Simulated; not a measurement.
`[AlH2][NH]C#C[SiH3]` + `BC1CC1` → `B[C]1([AlH2])CC1` + `NC#C[SiH3]`  (formal exchange of groups at the Al–N bond)

Isolated molecules relaxed with PBE0-D4/def2-TZVP; ΔE leaves out vibrations. CBS: MP2 limit from def2 TZ/QZ plus the TZ coupled-cluster correction, frozen cores. Functionals use def2-TZVPP. One conformer a species, not always the lowest.

`[AlH2][NH]C#C[SiH3]`:

```xyz
11

Al   -2.685   -0.035   -1.131
N    -1.687   -0.128    0.367
C    -0.357   -0.062    0.431
C     0.855    0.003    0.447
Si    2.656    0.097    0.487
H    -4.239   -0.144   -0.878
H    -1.939    0.142   -2.505
H    -2.128   -0.242    1.271
H     3.131    1.403   -0.041
H     3.131   -0.050    1.887
H     3.261   -0.984   -0.336
```

`BC1CC1`:

Z-matrix (Å, degrees):
```
C
C 1 1.534
C 1 1.532 2 57.2
B 1 1.518 2 117.3 3 106.9
H 1 1.085 2 114.1 3 -104.2
H 2 1.082 1 117.2 3 -109.5
H 2 1.083 1 115.5 3 110.2
H 3 1.083 1 115.6 2 -110.1
H 3 1.082 1 117.2 2 109.6
H 4 1.201 1 118.6 2 -33.4
H 4 1.198 1 122.4 2 146.4
```

`B[C]1([AlH2])CC1`:

```xyz
13

B     1.575   -0.269   -0.615
C     0.108   -0.067   -0.249
Al   -1.296   -1.245   -0.865
C     0.030    0.327    1.269
C    -0.287    1.329    0.255
H     2.386    0.563   -0.297
H     1.964   -1.255   -1.179
H    -2.763   -0.996   -0.294
H    -1.017   -2.422   -1.891
H     0.969    0.409    1.804
H    -0.774   -0.118    1.845
H     0.429    2.125    0.083
H    -1.325    1.619    0.134
```

`NC#C[SiH3]`:

Cartesian coordinates in Å:
```
N -0.612 -2.212 0.822
C -0.274 -1.003 0.370
C 0.078 0.076 -0.060
Si 0.598 1.683 -0.695
H -0.624 -2.325 1.824
H -1.386 -2.661 0.358
H 0.750 2.640 0.432
H -0.425 2.208 -1.637
H 1.896 1.594 -1.414
```

| species | PBE energy (Eh) |
| --- | --- |
| `[AlH2][NH]C#C[SiH3]` | -666.05617 |
| `BC1CC1` | -143.16554 |
| `B[C]1([AlH2])CC1` | -386.04325 |
| `NC#C[SiH3]` | -423.13812 |

Work out ΔE.

ΔE = (-386.04325) + (-423.13812) − (-666.05617) − (-143.16554) = 0.04034 Eh = +105.9 kJ/mol. CCSD(T)/CBS gives +108.5 kJ/mol.

Largest T1 diagnostic among the species: 0.014.

In def2-TZVPP, CCSD(T) changes the Hartree–Fock value by −12.3 kJ/mol (the triples alone add −2.4 kJ/mol) and MP2 changes it by −12.7 kJ/mol. The D4 term adds −3.6 kJ/mol with B3LYP and −1.9 kJ/mol with PBE0; it sums over pairs of atoms, weighted by their polarisabilities, and B3LYP, whose exchange is more repulsive, gets the larger term.

B3LYP here is the variant with VWN-RPA as its local correlation; programs differ in this.

Wall-clock times of runs on species here (9 to 13 atoms): PBE0-D4/def2-TZVPP single point (4 runs), 2.8 to 3.2 s each; PBE0-D4/def2-TZVP relaxation (4 runs), 18 to 73 s each; CCSD(T)/def2-TZVPP single point (4 runs), 71 s to 2.6 min each; PBE0-D4/def2-TZVP vibrational analysis (3 runs), 2 to 2.6 min each. They ran on 2 to 4 threads of Arm Neoverse V1. The hosts were shared with other jobs. The program was a development build.
